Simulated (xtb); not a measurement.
Intended: C3H3, charge -1, singlet, at a GFN2-xTB geometry, atoms displaced at random by about 0.06 Å a coordinate, GFN2-xTB run with xtb.

xtb was given this input:
```
$ xtb mol.xyz --gfn 2 --chrg -1 --uhf 0 --hess --json

# file mol.xyz
6

C      0.11394632    -0.02155966     0.95209364
C      0.08188735    -0.62619712    -0.55512377
C     -0.04257015     0.70490634    -0.37451691
H     -1.03769315     0.03249201     1.50510619
H     -0.12390810    -1.51517611    -1.04382675
H     -0.16526488     1.50819874    -1.07227891
```

It wrote (shortened):

```
   ID    Z sym.   atoms
    1    6 C      1-3
    2    1 H      4-6

           -------------------------------------------------
          |                Calculation Setup                |
           -------------------------------------------------

           -------------------------------------------------
          |                 G F N 2 - x T B                 |
           -------------------------------------------------

          ...................................................
          :                      SETUP                      :
          :.................................................:
          :  # basis functions                  15          :
          :  # atomic orbitals                  15          :
          :  # shells                            9          :
          :  # electrons                        16          :
          :  max. iterations                   250          :
          :  Hamiltonian                  GFN2-xTB          :
          :  restarted?                      false          :
          :  GBSA solvation                  false          :
          :  PC potential                    false          :
          :  electronic temp.          300.0000000     K    :
          :  accuracy                    1.0000000          :
          :  -> integral cutoff          0.2500000E+02      :
          :  -> integral neglect         0.1000000E-07      :
          :  -> SCF convergence          0.1000000E-05 Eh   :
          :  -> wf. convergence          0.1000000E-03 e    :
          :  Broyden damping             0.4000000          :
          :  net charge                         -1          :
          :  unpaired electrons                  0          :
          ...................................................

 iter      E             dE          RMSdq      gap      omega  full diag
   1     -7.9502483 -0.795025E+01  0.627E+00    3.37       0.0  T
   2     -7.9930564 -0.428081E-01  0.436E+00    1.56       1.0  T
   3     -8.0053840 -0.123276E-01  0.212E+00    2.48       1.0  T
   4     -8.0083644 -0.298043E-02  0.647E-01    2.13       1.0  T
   5     -8.0077388  0.625605E-03  0.537E-01    2.21       1.0  T
   6     -8.0090336 -0.129475E-02  0.137E-01    2.22       1.0  T
   7     -8.0090429 -0.936064E-05  0.443E-02    2.25       1.0  T
   8     -8.0090502 -0.722103E-05  0.116E-02    2.25       3.5  T
   9     -8.0090502 -0.308067E-07  0.402E-03    2.25      10.2  T
[...]
         :: total energy              -7.895488734409 Eh    ::
[...]

    mode    ω/cm⁻¹     T·S(HO)/kcal·mol⁻¹    T·S(FR)/kcal·mol⁻¹   T·S(vib)
   ------------------------------------------------------------------------
       1    263.65    -0.48822 ( 99.87%)    -0.56326 (  0.13%)    -0.48832
   ------------------------------------------------------------------------

   temp. (K)  partition function   enthalpy   heat capacity  entropy
                                   cal/mol     cal/K/mol   cal/K/mol   J/K/mol
 298.15  VIB   1.74                  706.863      6.491      3.470
         ROT  0.881E+04              888.752      2.981     21.032
         INT  0.153E+05             1595.615      9.472     24.503
         TR   0.236E+27             1481.254      4.968     36.899
         TOT                        3076.8693    14.4401    61.4013   256.9032

       T/K    H(0)-H(T)+PV         H(T)/Eh          T*S/Eh         G(T)/Eh
   ------------------------------------------------------------------------
    298.15    0.490330E-02    0.402398E-01    0.291738E-01    0.110661E-01
   ------------------------------------------------------------------------

         :::::::::::::::::::::::::::::::::::::::::::::::::::::
         ::                  THERMODYNAMIC                  ::
         :::::::::::::::::::::::::::::::::::::::::::::::::::::
         :: total free energy          -7.884422649797 Eh   ::
         ::.................................................::
         :: total energy               -7.895488734521 Eh   ::
         :: zero point energy           0.035336534345 Eh   ::
         :: G(RRHO) w/o ZPVE           -0.024270449622 Eh   ::
         :: G(RRHO) contrib.            0.011066084723 Eh   ::
         :::::::::::::::::::::::::::::::::::::::::::::::::::::

           -------------------------------------------------
          | TOTAL ENERGY               -7.895488734521 Eh   |
          | TOTAL ENTHALPY             -7.855248896822 Eh   |
          | TOTAL FREE ENERGY          -7.884422649797 Eh   |
          | GRADIENT NORM               0.111559701428 Eh/α |
          | HOMO-LUMO GAP               2.244995461060 eV   |
           -------------------------------------------------
########################################################################
[WARNING] Runtime exception occurred
-1- hessian_numhess: Hessian on incompletely optimized geometry!
########################################################################

normal termination of xtb
```

Q: Diagnose this run.

A: --hess was run on a geometry that wasn't optimised. The run ends without an error, but with the wrong result: -7.89549 Eh against -7.90681 Eh for the correct input (7.10 kcal/mol). Signs: gap 2.24 eV in place of 2.58 eV; gradient norm 0.112 Eh/bohr in place of 0.000 Eh/bohr. Mend: use --ohess.
```diff
-$ xtb mol.xyz --gfn 2 --chrg -1 --uhf 0 --hess --json
+$ xtb mol.xyz --gfn 2 --chrg -1 --uhf 0 --ohess --json
```
